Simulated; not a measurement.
Basis-set series for C3H10AlN, SMILES `CC[N](C)[AlH2]`. The species carries charge 0 and has multiplicity 1. Geometry: relaxed with PBE0-D4/def2-TZVP. It is one conformer, not always the lowest.

| functional | basis | functions | energy (Eh) | HOMO (eV) | LUMO (eV) |
| --- | --- | --- | --- | --- | --- |
| PBE0-D4 | def2-SVP | 124 | -416.99967 | -6.42 | -0.59 |
| PBE0-D4 | def2-QZVPP | 598 | -417.29436 | -6.47 | -0.81 |
| ωB97M-V | def2-SVP | 124 | -417.19332 | -8.67 | 1.09 |
| ωB97M-V | def2-QZVPP | 598 | -417.49911 | -8.76 | 0.49 |

(1) Give the rows for def2-TZVPP. (Estimate.)

Results:

(1) The program gave:
```
functional       basis  functions  energy (Eh)  HOMO (eV)  LUMO (eV)
   PBE0-D4  def2-TZVPP        306   -417.27648      -6.47      -0.73
   ωB97M-V  def2-TZVPP        306   -417.48155      -8.75       0.84
```

Positive LUMOs are unbound and depend on the basis.

Wall times of runs on this molecule (15 atoms): PBE0-D4/def2-SVP single point, 1.1 s; B97M-V/def2-TZVPP single point, 7.5 s; wB97M-V/def2-TZVPP single point, 9.5 s; PBE0-D4/def2-TZVP vibrational analysis, 3 min. They ran on 4 threads (processor not recorded). The program was a development build.
